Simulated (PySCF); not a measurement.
CH5AlOSe. Atoms are numbered in the order given.

```xyz
9

Al     0.0222    -0.8033     0.8788
H      0.0558    -1.1499     2.4109
O      0.0052    -2.0608    -0.2539
C     -0.0240    -2.2062    -1.6440
H     -0.0480    -1.2335    -2.1723
H      0.8671    -2.7573    -1.9926
H     -0.9157    -2.7796    -1.9525
Se    -0.0048     1.3582     0.0805
H      0.0187     1.9072     1.4407
```

The structure is a stationary point at ωB97X-D3(BJ)/def2-SVP. The structure was generated by enumeration; whether it is a known compound was not checked. Other conformers were not sampled.

These are PBE/def2-TZVP (PySCF) values and carry that method's errors.

ESP charges are fitted to the potential on shells at 1.4 to 2.0 van der Waals radii. Atomic charges (e):

```json
[
 {"atom": "Al1", "ESP fit": "0.55", "Mulliken": "0.36", "Löwdin": "-0.17", "IAO": "0.82", "meta-Löwdin": "0.69"},
 {"atom": "H2", "ESP fit": "-0.18", "Mulliken": "-0.07", "Löwdin": "-0.10", "IAO": "-0.19", "meta-Löwdin": "-0.12"},
 {"atom": "O3", "ESP fit": "-0.29", "Mulliken": "-0.28", "Löwdin": "…", "IAO": "-0.62", "meta-Löwdin": "-0.58"},
 {"atom": "C4", "ESP fit": "-0.21", "Mulliken": "-0.21", "Löwdin": "-0.37", "IAO": "-0.20", "meta-Löwdin": "-0.12"},
 {"atom": "H5", "ESP fit": "0.14", "Mulliken": "0.11", "Löwdin": "…", "IAO": "0.12", "meta-Löwdin": "0.10"},
 {"atom": "H6", "ESP fit": "0.09", "Mulliken": "0.12", "Löwdin": "…", "IAO": "0.14", "meta-Löwdin": "0.11"},
 {"atom": "H7", "ESP fit": "0.09", "Mulliken": "0.12", "Löwdin": "…", "IAO": "0.14", "meta-Löwdin": "0.11"},
 {"atom": "Se8", "ESP fit": "-0.31", "Mulliken": "-0.28", "Löwdin": "0.16", "IAO": "-0.29", "meta-Löwdin": "-0.28"},
 {"atom": "H9", "ESP fit": "0.13", "Mulliken": "0.13", "Löwdin": "…", "IAO": "0.08", "meta-Löwdin": "0.09"}
]
```

Some entries are withheld; supply them. (Estimate from the structure and the level; the computed values follow.)


- O3, Löwdin: 0.09
- H5, Löwdin: 0.10
- H6, Löwdin: 0.11
- H7, Löwdin: 0.11
- H9, Löwdin: 0.08
